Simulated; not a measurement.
Reactions of `FC[SiH2]CS`.

Gas-phase electronic energies from the program, PBE0-D4/def2-TZVP geometries. CCSD(T)/CBS adds triple-zeta CCSD(T) − MP2 to the extrapolated MP2 energy (def2 sets, frozen cores). This one scheme is used for every species. DFT in def2-TZVPP. B3LYP here is the variant with VWN-RPA as its local correlation; programs differ in this. def2 core potentials past Kr. For Sb outer-core shells are correlated without core-valence functions, which leaves a few kJ/mol of doubt a bond. Each species was taken in one conformer, which may not be the lowest.

| reaction | CCSD/CBS(def2) (eV) | B2PLYP (eV) | B3LYP-D4 (eV) | CCSD(T)/CBS(def2) (eV) |
| --- | --- | --- | --- | --- |
| `FC[SiH2]CS` + `C[SiH](F)F` → `F[SiH2]CS` + `C[SiH](F)CF` | 0.22 | 0.21 | 0.21 | 0.22 |
| `FC[SiH2]CS` + silanol → `FC[SiH2]O[SiH3]` + CH₃SH | -1.20 | -1.21 | -1.20 | -1.15 |
| `FC[SiH2]CS` → `C[SiH2]SCF` | -0.96 | -0.99 | -0.97 | -0.98 |
| `FC[SiH2]CS` + `C[SiH](O)[SbH2]` → `SC[SiH2][SbH2]` + `C[SiH](O)CF` | -0.14 | -0.14 | -0.12 | -0.14 |

Largest T1 diagnostic: 0.013, for `SC[SiH2][SbH2]`.

Wall-clock times of runs on species here: CCSD(T)/def2-TZVPP single point (11 runs), 1.4 s to 4.2 min each. They ran on 2 to 4 threads of various AMD EPYC, Arm Neoverse and Intel Xeon processors (where recorded), plus one NVIDIA H100 GPU for one of the runs. Some shared hosts and GPUs; development build.
